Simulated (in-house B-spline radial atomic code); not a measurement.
Orbital energies and mean radii along the 77-electron series, configuration [Xe] 4f14 5d9. The effective charge is n√(-2ε), a non-relativistic measure. Computed with a B-spline radial code for spherical atoms: Dirac-Hartree-Fock, average of the configuration, finite nuclei.

| ion | Z | energy of 5p3/2 (Eh) | mean radius of 5p3/2 (bohr) | energy of 5s1/2 (Eh) | mean radius of 5s1/2 (bohr) | energy of 4f7/2 (Eh) | mean radius of 4f7/2 (bohr) | energy of 4f5/2 (Eh) | mean radius of 4f5/2 (bohr) | effective charge of 5p3/2 |
| --- | --- | --- | --- | --- | --- | --- | --- | --- | --- | --- |
| Pt+ | 78 | -2.6989 | 1.1452 | -4.7061 | 0.9698 | -3.5843 | 0.51589 | -3.7182 | 0.50894 | 11.617 |
| Au2+ | 79 | -3.3501 | 1.1053 | -5.4835 | 0.94145 | -4.5283 | 0.49874 | -4.6752 | 0.49207 | 12.942 |
| Hg3+ | 80 | -4.0782 | 1.0671 | -6.3481 | 0.91395 | -5.5764 | 0.48289 | -5.7373 | 0.47645 | 14.28 |
| Tl4+ | 81 | -4.8722 | 1.031 | -7.2881 | 0.88748 | -6.7167 | 0.46819 | -6.8924 | 0.46194 | 15.608 |
| Pb5+ | 82 | -5.726 | 0.99716 | -8.297 | 0.86214 | -7.942 | 0.45449 | -8.1337 | 0.44842 | 16.92 |
| Bi6+ | 83 | -6.6357 | 0.96549 | -9.3707 | 0.83794 | -9.2477 | 0.44169 | -9.4562 | 0.43578 | 18.215 |
| Po7+ | 84 | -7.5987 | 0.93584 | -10.506 | 0.81487 | -10.63 | 0.42971 | -10.857 | 0.42391 | 19.492 |
| At8+ | 85 | -8.613 | 0.90806 | -11.703 | 0.79289 | -12.087 | 0.41844 | -12.333 | 0.41276 | 20.752 |
| Rn9+ | 86 | -9.6773 | 0.88198 | -12.958 | 0.77194 | -13.617 | 0.40783 | -13.883 | 0.40225 | 21.997 |
| Fr10+ | 87 | ? | ? | ? | ? | ? | ? | ? | ? | ? |
| Ra11+ | 88 | ? | ? | ? | ? | ? | ? | ? | ? | ? |
| Ac12+ | 89 | -13.161 | 0.81254 | -17.073 | 0.71466 | -18.627 | 0.37934 | -18.961 | 0.37398 | 25.652 |
| Th13+ | 90 | ? | ? | ? | ? | ? | ? | ? | ? | ? |
| Pa14+ | 91 | -15.718 | 0.77237 | -20.104 | 0.68057 | -22.308 | 0.36269 | -22.694 | 0.35744 | 28.034 |

Task: Fill in the row of Fr10+.

Result: energy of 5p3/2 (Eh): -10.79; mean radius of 5p3/2 (bohr): 0.85745; energy of 5s1/2 (Eh): -14.272; mean radius of 5s1/2 (bohr): 0.75196; energy of 4f7/2 (Eh): -15.218; mean radius of 4f7/2 (bohr): 0.39781; energy of 4f5/2 (Eh): -15.505; mean radius of 4f5/2 (bohr): 0.39231; effective charge of 5p3/2: 23.228.

Task: Fill in the row of Ra11+.

Result: energy of 5p3/2 (Eh): -11.952; mean radius of 5p3/2 (bohr): 0.83435; energy of 5s1/2 (Eh): -15.643; mean radius of 5s1/2 (bohr): 0.73288; energy of 4f7/2 (Eh): -16.888; mean radius of 4f7/2 (bohr): 0.38833; energy of 4f5/2 (Eh): -17.198; mean radius of 4f5/2 (bohr): 0.38291; effective charge of 5p3/2: 24.446.

Task: Fill in the row of Th13+.

Result: energy of 5p3/2 (Eh): -14.416; mean radius of 5p3/2 (bohr): 0.79191; energy of 5s1/2 (Eh): -18.559; mean radius of 5s1/2 (bohr): 0.69725; energy of 4f7/2 (Eh): -20.434; mean radius of 4f7/2 (bohr): 0.37081; energy of 4f5/2 (Eh): -20.794; mean radius of 4f5/2 (bohr): 0.36551; effective charge of 5p3/2: 26.848.

Task: How does the screening of 5p3/2 change?

Result: Z less the effective charge goes from 66.38 at Z = 78 to 62.97 at Z = 91; as the effective charge is taken from the energy by the non-relativistic formula, relativistic binding enters this too.

Time and hardware: 14 timed runs behind this needed 1.2 to 2.8 s of wall time each (median 1.6 s), on one thread (processor not recorded).
